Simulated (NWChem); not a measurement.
System: BH2SClF2; SMILES of its parts ClB(F)F.S

```xyz
7

B      0.5438     0.6696    -0.0026
F      1.2272     0.5398    -1.1185
F      1.1491     0.4473     1.1473
Cl    -1.0286     1.4522    -0.0187
S     -0.4045    -2.0238    -0.0892
H      0.7545    -2.5713     0.3350
H     -0.9033    -1.9671     1.1637
```
Atoms are numbered in this order, from 1.

Results from NWChem. Pople sets run with spherical d functions. Coordinates come from a PBE0/def2-SVP optimisation.

Task: Among these, which level gives the highest value of “highest occupied level (eV)”?
A. PBE/6-31G*
B. PBE/STO-3G
C. PBE/6-311G**
D. PBE/6-31+G*

Result: B, PBE/STO-3G. Values: PBE/6-311G** -6.92; PBE/6-31+G* -6.92; PBE/6-31G* -6.72; PBE/STO-3G -3.32
